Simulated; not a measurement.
Results of a calculation; reference values are marked as such.
Exchange energies: the exact (Fock) value of the Kohn-Sham orbitals and density-functional approximations, as 100 (|E| - |E exact|)/|E exact|, negative where the magnitude is too small. Species: C4+ [He]; Lr101+ [He]; Sb [Kr] 4d10 5s2 5p3; K4+ [Ne] 3s2 3p3. Level of theory: non-relativistic Kohn-Sham, LDA (Slater exchange, Perdew-Wang correlation), spin-polarised, spherical densities, point nucleus (a radial shooting solver on a logarithmic mesh with Libxc functionals). Every spin shell is full or empty, so the densities are truly spherical. Functionals are evaluated on that one density, not self-consistently.

[
 {"functional": "exact (hartree)", "C4+": "-3.49517", "Lr101+": "-64.1182", "Sb": "-163.665", "K4+": "-31.0894"},
 {"functional": "LDA", "C4+": "-14.09", "Lr101+": "-14.22", "Sb": "-4.81", "K4+": "-7.70"},
 {"functional": "PBE", "C4+": "-1.79", "Lr101+": "-2.08", "Sb": "-0.42", "K4+": "-0.55"},
 {"functional": "PBEsol", "C4+": "-6.10", "Lr101+": "-6.33", "Sb": "-2.25", "K4+": "-3.39"},
 {"functional": "revPBE", "C4+": "-0.32", "Lr101+": "-0.62", "Sb": "-0.29", "K4+": "-0.15"},
 {"functional": "PW91", "C4+": "-1.49", "Lr101+": "-1.78", "Sb": "0.00", "K4+": "-0.12"},
 {"functional": "OPTX", "C4+": "-0.40", "Lr101+": "-0.60", "Sb": "+1.25", "K4+": "+0.13"},
 {"functional": "AM05", "C4+": "-10.88", "Lr101+": "-11.01", "Sb": "-4.49", "K4+": "-6.75"},
 {"functional": "EV93", "C4+": "+4.08", "Lr101+": "+3.71", "Sb": "-0.32", "K4+": "+1.05"},
 {"functional": "APBE", "C4+": "-0.23", "Lr101+": "-0.55", "Sb": "+0.31", "K4+": "+0.56"},
 {"functional": "TPSS", "C4+": "+0.14", "Lr101+": "+0.01", "Sb": "-0.29", "K4+": "+0.18"},
 {"functional": "revTPSS", "C4+": "+0.12", "Lr101+": "0.00", "Sb": "-0.92", "K4+": "-0.53"},
 {"functional": "r2SCAN", "C4+": "+0.15", "Lr101+": "+0.01", "Sb": "-0.11", "K4+": "-0.01"},
 {"functional": "MS2", "C4+": "+0.21", "Lr101+": "+0.01", "Sb": "-0.59", "K4+": "+0.04"},
 {"functional": "MVS", "C4+": "+0.17", "Lr101+": "+0.01", "Sb": "+0.07", "K4+": "-0.25"}
]

Cost: 4 timed runs behind this needed 0.04 to 0.18 s of wall time each, on one thread (processor not recorded).
